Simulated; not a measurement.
The mean radii <r> (bohr) of the occupied orbitals of an atom or ion are listed with their occupations. Method: Dirac Kohn-Sham, PBE, spin-unpolarised, spherical densities, point nucleus; computed with a radial shooting solver on a logarithmic mesh with Libxc functionals.

| orbital | occ. | <r> |
|---|---|---|
| 1s1/2 | 2 | 0.01527 |
| 2s1/2 | 2 | 0.06323 |
| 2p1/2 | 2 | 0.05168 |
| 2p3/2 | 4 | 0.06083 |
| 3s1/2 | 2 | 0.1585 |
| 3p1/2 | 2 | 0.1488 |
| 3p3/2 | 4 | 0.1634 |
| 3d3/2 | 2 | 0.1402 |
| 3d5/2 | 3 | 0.1446 |

Name the element and its charge. Open shells, if any, are shared by 2j + 1.

Answer. Z = 85, astatine, charge +62: At62+ in [Ar] 3d5. The 1s radius gives Z: for a bare nucleus <r> = (2 gamma + 1)/(2Z) with gamma = sqrt(1 - (Z/c)^2), 0.01511 bohr for Z = 85, and screening makes it slightly larger (0.01527 here). The occupations add up to 23, and the charge is Z minus that.

Timing: the calculation behind this took 0.1 s (wall time) on one thread (processor not recorded).
